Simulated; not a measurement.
Reaction (redistribution): `BCB(C)Cl` + `[CH3][Zn][N](C)C` → `BCB(C)C` + `C[N](C)[Zn][Cl]`

Computed with an electronic-structure code on PBE0-D4/def2-TZVP structures; ΔE is electronic, products minus reactants. CBS: MP2 limit from def2 TZ/QZ plus the TZ coupled-cluster correction, frozen cores. Functionals use def2-TZVPP. B3LYP here is the variant with VWN-RPA as its local correlation; programs differ in this. Scalar relativity is left out up to krypton. One conformer a species, not always the lowest.

| level | ΔE (kJ/mol) | difference from CCSD(T)/CBS |
| --- | --- | --- |
| r2SCAN-D4 | -45.6 | 6.2 |
| B3LYP-D4 | -46.8 | 5.0 |
| PBE | -36.8 | 15.0 |
| r2SCAN | -45.4 | 6.4 |
| PBE0 | -47.2 | 4.6 |
| B3LYP | -47.1 | 4.7 |
| HF/def2-TZVPP | -79.2 | -27.4 |
| MP2/def2-TZVPP | -38.6 | 13.2 |
| SCS-MP2/def2-TZVPP | -44.2 | 7.6 |
| MP2/def2-QZVPP | -43.7 | 8.1 |
| CCSD(T)/CBS | -51.8 | 0 |

Largest T1 diagnostic among the species: 0.014.

From PBE to PBE0 (25 % exact exchange), in def2-TZVPP and without D4, ΔE moves by −10.3 kJ/mol. In def2-TZVPP, CCSD(T) changes the Hartree–Fock value by +34.3 kJ/mol (the triples alone add +5.7 kJ/mol) and MP2 changes it by +40.6 kJ/mol.

CCSD(T)/CBS has its own doubt, a few kJ/mol, so smaller differences from it don't rank the levels.

Wall times of runs on species here (11 to 15 atoms): PBE0-D4/def2-TZVPP single point (4 runs), 2.5 to 7.5 s each on 2 to 8 threads; CCSD(T)/def2-TZVPP single point (2 runs), 2.7 to 15 min each on 4 threads. They ran on Arm Neoverse V1 or Arm Neoverse V2 (where recorded). Some hosts were shared, so the times are rough. The program was a development build.
